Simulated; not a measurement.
An input meant for NbCp2Me(CH2) (C₁₂H₁₅Nb) (charge 0, singlet; atoms displaced at random, 0.03 Å in each coordinate).

```yaml
crystal:
  periodic: [false, false, false]
  atoms:
    - {symbol: Nb, position_ang: [0.056143, -0.128205, -0.006503]}
    - {symbol: C, position_ang: [-1.608074, -0.702587, 1.555592]}
    - {symbol: C, position_ang: [-1.424246, 0.677727, 1.742957]}
    - {symbol: C, position_ang: [-0.134044, 0.898762, 2.179054]}
    - {symbol: C, position_ang: [0.475215, -0.371929, 2.408773]}
    - {symbol: C, position_ang: [-0.467894, -1.386374, 2.000563]}
    - {symbol: H, position_ang: [-2.529084, -1.139170, 1.244143]}
    - {symbol: H, position_ang: [-2.143269, 1.459265, 1.434301]}
    - {symbol: H, position_ang: [0.369180, 1.904368, 2.433974]}
    - {symbol: H, position_ang: [1.487172, -0.461807, 2.800849]}
    - {symbol: H, position_ang: [-0.271099, -2.369697, 1.991104]}
    - {symbol: C, position_ang: [0.457906, -0.174974, -2.423596]}
    - {symbol: C, position_ang: [-0.222657, 1.067613, -2.164138]}
    - {symbol: C, position_ang: [-1.435071, 0.828484, -1.646645]}
    - {symbol: C, position_ang: [-1.640733, -0.652740, -1.533340]}
    - {symbol: C, position_ang: [-0.403529, -1.203443, -2.143856]}
    - {symbol: H, position_ang: [1.535718, -0.239871, -2.795422]}
    - {symbol: H, position_ang: [0.257098, 2.061082, -2.275823]}
    - {symbol: H, position_ang: [-2.192368, 1.535576, -1.256089]}
    - {symbol: H, position_ang: [-2.541294, -1.159523, -1.287303]}
    - {symbol: H, position_ang: [-0.274695, -2.358140, -2.273218]}
    - {symbol: C, position_ang: [1.639602, 1.637936, 0.017125]}
    - {symbol: H, position_ang: [2.215256, 1.586766, -0.859650]}
    - {symbol: H, position_ang: [2.264377, 1.559891, 0.854771]}
    - {symbol: H, position_ang: [1.100750, 2.552193, 0.019677]}
    - {symbol: C, position_ang: [1.561621, -1.584114, -0.078709]}
    - {symbol: H, position_ang: [1.964999, -1.974822, -0.974917]}
    - {symbol: H, position_ang: [1.938801, -2.030147, 0.818458]}
basis:
  gaussian: {orbitals: def2-mTZVP, fitting: {mean_field: cc-pVTZ-jkfit}, final_grid: {core_spheres: 8, valence_spheres: 7, degree: 23}}
hamiltonian: {xc: {name: PBE}, dispersion: d3bjatm}
scf: {omitted_lower_state_checks: [starts]}
```

```sh
$ dft run in.yaml --threads 2 --pin off --events-out ev --progress --plain --max-ram 32768MiB --backend cuda --devices 0, --max-vram 18GiB
```

(1) Predict how the program answers.

Answers

(1) The input was rejected before any iteration.
```
Functional definition: PBE
Error: [file] the basis set cc-pVTZ-JKFIT has no functions for Nb
```

The run behind this (28 atoms in its input) lasted 16 s of wall time on one NVIDIA H100 GPU, with 2 threads of AMD EPYC 7R13. The host and GPU were shared, and the program was a development build.
